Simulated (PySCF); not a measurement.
PySCF input (PW6B95/def2-TZVPD):

```python
from pyscf import gto, scf, dft

mol = gto.M(
    atom='''
    Mg   -0.20932337    0.84865598   -0.01045506
    Cl    1.50564249    0.03693933   -1.35054353
    Cl   -1.35788482   -0.63599061    1.35792357
    ''',
    basis='def2-tzvpd',
    charge=-1,
    spin=1,
    verbose=4,
)

mf = dft.UKS(mol, xc='pw6b95').density_fit(auxbasis='def2-universal-jkfit')
mf.grids.level = 3
mf.conv_tol = 1e-9
mf.max_cycle = 100
mf.max_memory = 1500
mf.kernel()
if not mf.converged:
    mf = mf.newton()
    mf.kernel(mf.make_rdm1())
for _ in range(2):
    mo, _, stable, _ = mf.stability(return_status=True)
    if stable:
        break
    mf.kernel(mf.make_rdm1(mo, mf.mo_occ))
mf.analyze()
```

From its output:

```
  HOMO = -0.00460851324938  LUMO = 0.0866857812085  gap/eV = 2.48424
cycle= 54 E= -1121.61224559533  delta_E= -5.03e-09  |g|= 9.06e-05  |ddm|= 0.000101
  alpha nocc = 24  HOMO = -0.00460882254258621  LUMO = 0.118661100722651
  beta  nocc = 23  HOMO = -0.13996599795595  LUMO = 0.0867040423860708
  HOMO = -0.00460882254259  LUMO = 0.0867040423861  gap/eV = 2.48475
cycle= 55 E= -1121.61224559565  delta_E= -3.22e-10  |g|= 9.99e-05  |ddm|= 7.41e-05
  alpha nocc = 24  HOMO = -0.00460859137753289  LUMO = 0.119024003500251
  beta  nocc = 23  HOMO = -0.139966205553108  LUMO = 0.0867031086132606
  HOMO = -0.00460859137753  LUMO = 0.0867031086133  gap/eV = 2.48472
cycle= 56 E= -1121.61224559579  delta_E= -1.43e-10  |g|= 2.94e-05  |ddm|= 3.73e-05
  alpha nocc = 24  HOMO = -0.00460884536114037  LUMO = 0.117221045283548
  beta  nocc = 23  HOMO = -0.139965972363564  LUMO = 0.0868104849240012
  HOMO = -0.00460884536114  LUMO = 0.086810484924  gap/eV = 2.48765
Extra cycle  E= -1121.61224551652  delta_E= 7.93e-08  |g|= 0.00109  |ddm|= 0.000251
SCF not converged.
SCF energy = -1121.61224551652 after 100 cycles  <S^2> = 0.75052278  2S+1 = 2.0005227
**** SCF Summaries ****
Total Energy =                       -1121.612245516524354
Nuclear Repulsion Energy =             131.193221738235167
One-electron Energy =                -1822.578770592474939
Two-electron Energy =                  569.773303337715333
Two-electron Coulomb Energy =          643.996726594456163
```

Convergence was not reached.
